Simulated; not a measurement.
Reaction (cleavage of the Si–Si bond): `O=C1C[SiH]1[SiH3]` + `[OH][Sc]([Cl])[Cl]` → `[SiH3][O][Sc]([Cl])[Cl]` + `O=C1C[SiH2]1`

Calculated with an electronic-structure code (gas phase, PBE0-D4/def2-TZVP geometries, no zero-point term in ΔE). CCSD(T)/CBS is the MP2 limit (def2-TZVPP, def2-QZVPP) plus CCSD(T) − MP2 in def2-TZVPP, frozen cores. Functionals use def2-TZVPP. For Sc outer-core shells are correlated without core-valence functions, which leaves a few kJ/mol of doubt a bond. Scalar relativity is left out up to krypton. One conformer a species, not always the lowest.

`O=C1C[SiH]1[SiH3]`:

Cartesian coordinates in Å:
```
O 2.275 0.288 -1.839
C 1.195 0.190 -1.350
C -0.053 -0.603 -1.563
Si -0.216 0.744 -0.218
Si -0.410 0.019 1.983
H 0.002 -1.632 -1.205
H -0.517 -0.528 -2.545
H -0.952 1.969 -0.618
H 0.385 -1.230 2.113
H 0.122 1.049 2.911
H -1.829 -0.265 2.330
```

`[OH][Sc]([Cl])[Cl]`:

```xyz
5

O     0.327    0.523    1.206
Sc   -0.114   -0.181   -0.420
Cl    1.398   -1.517   -1.515
Cl   -2.171    0.286   -1.326
H     0.561    0.888    2.055
```

`[SiH3][O][Sc]([Cl])[Cl]`:

```xyz
8

Si   -0.005    1.554    0.389
O     0.003   -0.042   -0.001
Sc    0.007   -1.834   -0.455
Cl   -1.556   -2.586   -1.954
Cl    1.576   -3.202    0.501
H     0.380    2.355   -0.801
H    -1.367    1.949    0.832
H     0.962    1.807    1.488
```

`O=C1C[SiH2]1`:

Z-matrix (Å, degrees):
```
C
C 1 1.501
Si 1 1.896 2 66.1
H 1 1.089 2 117.5 3 -119.5
H 1 1.092 2 113.2 3 107.0
O 2 1.190 1 137.4 3 171.7
H 3 1.481 1 119.1 2 -105.1
H 3 1.481 1 116.6 2 111.7
```

| level | ΔE (kcal/mol) |
| --- | --- |
| BLYP-D4 | -21.0 |
| r2SCAN-D4 | -20.5 |
| r2SCANh-D4 | -20.9 |
| ωB97X-V | -21.9 |
| PBE | -16.5 |
| r2SCAN0 | -21.5 |
| MP2/def2-SVP | -23.8 |
| MP2/def2-TZVPP | -24.0 |

(1) What does CCSD(T)/CBS give? (An estimate is asked.)

Largest T1 diagnostic among the species: 0.017.

Results:

(1) The program gave: -23.0 kcal/mol. The listed levels differ from it by 2.0, 2.5, 2.1, 1.1, 6.5, 1.5, -0.8, -1.0 kcal/mol.

From BLYP to BHLYP (50 % exact exchange), in def2-TZVPP and without D4, ΔE moves by −4.0 kcal/mol. Leaving LDA and LC-ωPBE aside and taking each functional with its dispersion term where it has one, the values, not all of them listed here, spread over 8.8 kcal/mol, from BHLYP-D4 to PBE-D4.

CCSD(T)/CBS has its own doubt, a few kJ/mol and more with outer-core shells, so smaller differences from it don't rank the levels.

Wall times of runs on species here (5 to 11 atoms): BLYP-D4/def2-TZVPP single point (4 runs), 0.75 to 4.2 s each; LC-wPBE/def2-TZVPP single point (4 runs), 0.85 to 3.9 s each; CCSD(T)/def2-SVP single point (4 runs), 0.9 to 8 s each; r2SCANh-D4/def2-TZVPP single point (4 runs), 1.5 to 9.5 s each; PBE0-D4/def2-TZVP relaxation (4 runs), 5.5 to 78 s each; PBE0-D4/def2-TZVP vibrational analysis (4 runs), 22 s to 2.9 min each. They ran on 2 to 4 threads of Arm Neoverse V1 or Arm Neoverse V2 (where recorded). Some hosts were shared, and the program was a development build.
